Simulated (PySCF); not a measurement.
C3H6BFO, SMILES FCB1CCO1. Heavy atoms are numbered as in [F:1][CH2:2][B:3]1[CH2:4][CH2:5][O:6]1. Hydrogens are named by the atom that carries them.

Coordinates come from a PBE0-D3(BJ)/def2-SVP optimisation. The structure was generated by enumeration, and PubChem lists no compound with its InChIKey, so it may never have been made. The values are those of a single conformer.

The numbers are results of PBE/def2-TZVP run with PySCF, not measurements.

ESP charges are fitted to the potential on shells at 1.4 to 2.0 van der Waals radii. Atomic charges (e), one atom of each kind:

```csv
atom,ESP fit,Löwdin,Mulliken,meta-Löwdin,IAO
F1,-0.21,0.11,-0.21,-0.30,-0.31
C2 (CH2),-0.17,-0.29,0.03,-0.05,-0.13
B3,0.67,-0.67,0.11,0.30,0.39
C4 (CH2),-0.71,-0.18,-0.36,-0.37,-0.46
C5 (CH2),0.28,-0.22,-0.02,0.01,-0.04
O6,-0.51,0.38,-0.23,-0.35,-0.38
H on C2,0.10,0.15,0.11,0.13,0.16
H on C4,0.19,0.16,0.12,0.14,0.17
H on C5,0.04,0.13,0.10,0.12,0.15
```

Problem. Give the Mayer and Wiberg (Löwdin basis) orders of the bonds. (An estimate is asked for; the answer gives what the named calculation found.)

Solution. 
```
bond   Mayer  Wiberg
-----  -----  ------
F1–C2   0.98    1.65
C2–B3   1.01    1.23
B3–C4   1.04    1.18
C4–C5   1.03    1.18
B3–O6   1.37    1.84
C5–O6   0.94    1.27
```
